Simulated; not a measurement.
Consider the ligand exchange at the Si–N bond: `B[SiH2]N=C` + `BO` → `BO[SiH2]B` + `C=N`.

Program: an electronic-structure code. Geometries: PBE0-D4/def2-TZVP. ΔE: electronic, gas phase. CCSD(T)/CBS adds triple-zeta CCSD(T) − MP2 to the extrapolated MP2 energy (def2 sets, frozen cores). This one scheme is used for every species. DFT in def2-TZVPP. B3LYP here is the variant with VWN-RPA as its local correlation; programs differ in this. HSE06 is defined as in plane-wave codes. Each species was taken in one conformer, which may not be the lowest.

`B[SiH2]N=C`:

```xyz
10

B     1.886   -0.789   -0.409
Si    0.496    0.398    0.415
N    -0.914    0.583   -0.599
C    -2.079    0.257   -0.259
H     2.902   -0.992    0.190
H     1.757   -1.307   -1.477
H     1.084    1.756    0.593
H     0.128   -0.125    1.775
H    -2.918    0.391   -0.953
H    -2.342   -0.171    0.723
```

`BO`:

Cartesian coordinates in Å:
```
B 0.359 -0.075 0.206
O -0.745 0.617 -0.137
H 1.076 0.423 1.025
H 0.596 -1.140 -0.298
H -1.285 0.175 -0.796
```

`BO[SiH2]B`:

```xyz
10

B     1.477    1.153   -1.092
O     0.407    0.344   -0.991
Si   -0.742    0.151    0.199
B    -0.807   -1.711    0.929
H     1.737    1.923   -0.203
H     2.151    1.079   -2.081
H    -0.470    1.118    1.303
H    -2.057    0.494   -0.412
H    -1.628   -1.968    1.761
H    -0.068   -2.584    0.586
```

`C=N`:

Cartesian coordinates in Å:
```
C -0.180 -0.320 -0.131
N 0.612 0.652 -0.261
H -0.763 -0.538 0.771
H -0.310 -1.009 -0.969
H 0.641 1.215 0.590
```

```csv
level,ΔE (kJ/mol),difference from CCSD(T)/CBS
LDA (SPW92),-34.1,13.0
PBE-D4,-35.8,11.3
BLYP-D4,-41.5,5.6
B97M-V,-45.2,1.9
PBE0-D4,-39.8,7.3
B3LYP-D4,-44.6,2.5
r2SCANh-D4,-43.4,3.7
r2SCAN0-D4,-44.4,2.7
HSE06-D4,-39.5,7.6
BHLYP-D4,-49.6,-2.5
CAM-B3LYP-D4,-47.3,-0.2
ωB97X-V,-46.0,1.1
ωB97M-V,-44.9,2.2
B2PLYP,-46.0,1.1
PBE-QIDH,-43.4,3.7
PBE,-36.6,10.5
revPBE,-37.1,10.0
r2SCAN,-42.8,4.3
PBE0,-40.4,6.7
B3LYP,-45.8,1.3
r2SCANh,-43.6,3.5
HSE06,-40.1,7.0
BHLYP,-50.4,-3.3
CAM-B3LYP,-47.9,-0.8
LC-ωPBE,-44.1,3.0
RPA@PBE/def2-TZVPP,-48.2,-1.1
HF/def2-SVP,-49.5,-2.4
MP2/def2-SVP,-39.4,7.7
CCSD(T)/def2-SVP,-41.9,5.2
HF/def2-TZVPP,-56.7,-9.6
MP2/def2-TZVPP,-44.0,3.1
SCS-MP2/def2-TZVPP,-47.6,-0.5
CCSD/def2-TZVPP,-49.1,-2.0
CCSD(T)/def2-TZVPP,-46.9,0.2
HF/def2-QZVPP,-57.7,-10.6
MP2/def2-QZVPP,-44.4,2.7
SCS-MP2/def2-QZVPP,-48.0,-0.9
HF/CBS(def2),-57.8,-10.7
MP2/CBS(def2),-44.2,2.9
CCSD/CBS(def2),-49.4,-2.3
CCSD(T)/CBS,-47.1,0
```

Largest T1 diagnostic among the species: 0.014.

At CCSD(T), def2-SVP lies +5.2 kJ/mol from the extrapolated value and def2-TZVPP +0.2 kJ/mol. Leaving LDA and LC-ωPBE aside and taking each functional with its dispersion term where it has one, the values, not all of them listed here, spread over 14.8 kJ/mol, from BHLYP-D4 to revPBE-D4. From BLYP to BHLYP (50 % exact exchange), in def2-TZVPP and without D4, ΔE moves by −7.2 kJ/mol.

CCSD(T)/CBS has its own doubt, a few kJ/mol and more with outer-core shells, so smaller differences from it don't rank the levels.

Wall times of runs on species here (5 to 10 atoms): HSE06-D4/def2-TZVPP single point, 0.86 s; PBE0-D4/def2-TZVPP single point (4 runs), 0.65 to 3 s each; B3LYP-D4/def2-TZVPP single point (4 runs), 0.85 to 5 s each; r2SCANh-D4/def2-TZVPP single point (4 runs), 1.3 to 5.5 s each; PBE0-D4/def2-TZVP relaxation (4 runs), 3.9 to 32 s each; PBE0-D4/def2-TZVP vibrational analysis (4 runs), 11 s to 2.2 min each. They ran on 2 threads of AMD EPYC 7B13 or Arm Neoverse V2 (where recorded). Some hosts were shared, so the times are rough. The program was a development build.
